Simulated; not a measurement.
Energy difference R1 + R2 → P1, each structure at its B3LYP-D3(BJ)/def2-TZVP stationary point, reached from a drawn start (curvature not checked).
R1, H2O (SMILES O) (charge 0, multiplicity 1):
| atom | x (Å) | y (Å) | z (Å) |
|---|---|---|---|
| O | 0.0000 | 0.0000 | 0.3896 |
| H | 0.0000 | 0.7650 | -0.1949 |
| H | 0.0000 | -0.7650 | -0.1949 |
R2, H4MoO5 (SMILES O.[O]=[Mo](=[O])([OH])[OH]) (charge 0, multiplicity 1):
```csv
atom,x (Å),y (Å),z (Å)
Mo,0.3854,-1.0642,0.0768
O,1.1870,0.1433,0.9681
O,1.5091,-2.0719,-0.6836
O,-0.6412,-0.1930,-1.2064
O,-0.7080,-2.0724,1.2327
H,-0.7477,0.7772,-1.0548
H,-0.7408,-3.0352,1.2302
O,-0.4287,2.3454,-0.2364
H,-0.0688,3.0939,-0.7234
H,0.2538,2.0768,0.3970
```
P1, H6MoO6 (SMILES O.O.[O]=[Mo](=[O])([OH])[OH]) (charge 0, multiplicity 1):
```csv
atom,x (Å),y (Å),z (Å)
Mo,-0.3859,0.3052,0.5083
O,0.1654,1.3419,1.7353
O,0.9175,-0.1490,-0.5044
O,-1.8912,0.9569,-0.4184
O,-0.9512,-1.2744,1.2941
H,-1.8196,1.8218,-0.8426
H,-0.5979,-2.0971,0.8756
O,0.3099,2.6689,-0.7550
H,1.0656,2.3185,-1.2429
H,0.6719,3.0422,0.0593
O,0.4563,-3.0335,-0.2330
H,1.1233,-3.6233,0.1332
H,0.9359,-2.2783,-0.6095
```

P less R. No zero-point or thermal terms; no spin–orbit coupling. One arrangement of each flexible species, with no search for the lowest. No counterpoise correction.

Correlated levels freeze the cores.

Codes used: unnamed code (Gaussian orbitals). Each number belongs to the level named beside it. Elements past Kr take the def2 small-core potentials, without spin–orbit coupling.

Total energies in hartree:

```json
[
 {"structure": "R1", "PBE/def2-TZVPPD": "-76.383563", "r2SCAN/def2-TZVPPD": "-76.425530", "CCSD(T)/def2-SVPD": "-76.202134"},
 {"structure": "R2", "PBE/def2-TZVPPD": "-446.784557", "r2SCAN/def2-TZVPPD": "-446.989795", "CCSD(T)/def2-SVPD": "-445.287468"},
 {"structure": "P1", "PBE/def2-TZVPPD": "-523.178060", "r2SCAN/def2-TZVPPD": "-523.429512", "CCSD(T)/def2-SVPD": "-521.504082"}
]
```

**Question.** Work out the reaction energy at each level in kcal/mol (1 hartree = 627.50947 kcal/mol), and say how far PBE/def2-TZVPPD lies from CCSD(T)/def2-SVPD.

**Answer.** 
- PBE/def2-TZVPPD: (-523.178060) − (-76.383563) − (-446.784557) = -0.009940 hartree = -6.24 kcal/mol
- r2SCAN/def2-TZVPPD: (-523.429512) − (-76.425530) − (-446.989795) = -0.014187 hartree = -8.90 kcal/mol
- CCSD(T)/def2-SVPD: (-521.504082) − (-76.202134) − (-445.287468) = -0.014480 hartree = -9.09 kcal/mol
PBE/def2-TZVPPD less CCSD(T)/def2-SVPD: 2.85 kcal/mol. CCSD(T)/def2-SVPD is the level counted from, the highest shown, and no exact or measured value.

The program is a code for electronic structure.
